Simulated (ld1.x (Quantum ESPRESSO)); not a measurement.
Pseudopotential generation for Ga (Z = 31): ultrasoft, PBE, scalar-relativistic.

```json
{
 "Element": "gallium",
 "Generator": "ld1.x (Quantum ESPRESSO) 7.5",
 "Type": "ultrasoft",
 "Functional": "PBE",
 "Relativity": "scalar-relativistic",
 "Frozen core": "[Ar] 3d10",
 "Valence charge": "3",
 "Reference configuration": "4s1 4p0 (charge +2)",
 "Partial waves": "4s (bound): rcut 1.80, rcutus 1.90 bohr; 4s channel at -0.3 Ry: rcut 1.80, rcutus 1.90 bohr; 4p (bound, empty): rcut 1.40, rcutus 1.55 bohr; 4p channel at 0.3 Ry: rcut 1.40, rcutus 1.55 bohr; 4d channel at -0.1 Ry: rcut 1.50, rcutus 1.80 bohr; 4d channel at 2.2 Ry: rcut 1.50, rcutus 1.80 bohr",
 "Local potential": "all-electron potential smoothed inside 1.15 bohr (lloc = -1)",
 "Core correction": "Bessel-smoothed model core inside 1.55 bohr",
 "Augmentation charge": "built from norm-conserving waves at rcut, not smoothed further"
}
```

All-electron outer shells of the reference configuration (PBE, scalar-relativistic, ld1.x):

| shell | level (eV) | outermost node (bohr) | outermost maximum (bohr) |
| --- | --- | --- | --- |
| 4s | -26.07 | 0.80 | 1.78 |
| 4p | -17.74 | 0.86 | 2.12 |

Problem. Does the generator finish with these settings?

Solution. Yes, a potential is produced and its reference levels are reproduced.

Problem. Estimate the cutoffs (Ry, on a coarse ladder) from which the occupation-weighted sum of valence levels, in a spherical-Bessel basis at the reference potential, stays within 10 and 1 mRy of its value at 400 Ry.

Solution. 6 Ry and 10 Ry. The cutoffs count occupied waves only; the empty 4p level needs 21 Ry at the loose tolerance.

Problem. What does a ghost test show?

Solution. Ghost states, extra bound levels that the all-electron valence spectrum of the same l lacks: p at -86.0 eV, s at -40.2 eV, d at -18.3 eV. A true bound ghost makes a file unfit for plane-wave use.

Problem. Is the overlap operator S = 1 + Σ q|β⟩⟨β| positive definite (Bessel basis up to 400 Ry)?

Solution. Yes: its lowest eigenvalue is 0.27 (s channel).

Its largest configuration-test error is -131 meV (4s2 4p0.5). 2 of 7 tests not solved or not reliable. Not counted: 4s2 4p1 (pseudo-atom not self-consistent, printed error +1.5 eV); 4s2 4p1.3 (solver errors, printed error +8.1 eV).

Time and hardware: the run behind this needed 3.9 s (wall time) on one thread (processor not recorded).
